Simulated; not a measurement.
Charge is removed step by step from the 5f7/2 level of the californium ion Cf2+, starting from [Rn] 5f(5/2: 6, 7/2: 4). Method: Dirac Kohn-Sham, PBE, spin-unpolarised, spherical densities, finite nucleus; Fermi nuclear charge, rms radius 5.84 fm (estimated from 0.836 A^(1/3) + 0.57 fm); computed with a radial shooting solver on a logarithmic mesh with Libxc functionals.

| removed (e) | E - E(0) (eV) | eigenvalue (eV) | E minus straight line (eV) |
|---|---|---|---|
| 0 | 0.000 | -17.257 | 0.000 |
| 0.25 | 4.738 | -20.666 | -1.330 |
| 0.5 | 10.343 | -24.196 | -1.792 |
| 0.75 | 16.845 | -27.837 | -1.358 |
| 1 | 24.270 | -31.581 | 0.000 |

Removing the whole electron costs 24.270 eV by Delta-SCF, against 17.257 eV from minus the eigenvalue at the starting occupation. Slater's transition state (half an electron removed) gives 24.196 eV. Integrating minus the eigenvalue over the occupation (Janak's theorem) gives 24.270 eV. The mean slope of the eigenvalue, de/dn, is 14.3 eV per electron. Ionisation energy of Cf2+ in the NIST Atomic Spectra Database: 22.4 eV (semi-empirical).

Beside tabulated values, note that spin-unpolarised runs miss the spin-polarisation part of the exchange energy of open shells.

Timing: 5 timed runs behind this needed 0.26 s of wall time each, on one thread (processor not recorded).
